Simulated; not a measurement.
Species: Eu II. Configuration: [Xe] 4f7 6s1. Calculated with a radial shooting solver on a logarithmic mesh with Libxc functionals: Dirac Kohn-Sham, PBE, spin-unpolarised, spherical densities, point nucleus; open shells are shared between the two j in proportion to 2j + 1; speed of light set to 685.18 atomic units (5 times the physical value, a model run).

Spin-orbit splittings of the eigenvalues, e(l+1/2) - e(l-1/2), with zeta = 2 splitting/(2l+1) and mean radii in bohr:

| shell | occ. | splitting (eV) | zeta (eV) | <r> j=l-1/2 | <r> j=l+1/2 |
|---|---|---|---|---|---|
| 2p | 6 | 22.73 | 15.15 | 0.08675 | 0.08701 |
| 3p | 6 | 4.589 | 3.059 | 0.2546 | 0.2551 |
| 3d | 10 | 1.144 | 0.4574 | 0.2267 | 0.2269 |
| 4p | 6 | 1.001 | 0.6675 | 0.6140 | 0.6151 |
| 4d | 10 | 0.2071 | 0.08284 | 0.6542 | 0.6546 |
| 4f | 7 | 0.02723 | 0.007779 | 0.9109 | 0.9115 |
| 5p | 6 | 0.1285 | 0.08569 | 1.664 | 1.667 |

Timing: the run behind this took 0.13 s of wall time on one thread (processor not recorded).
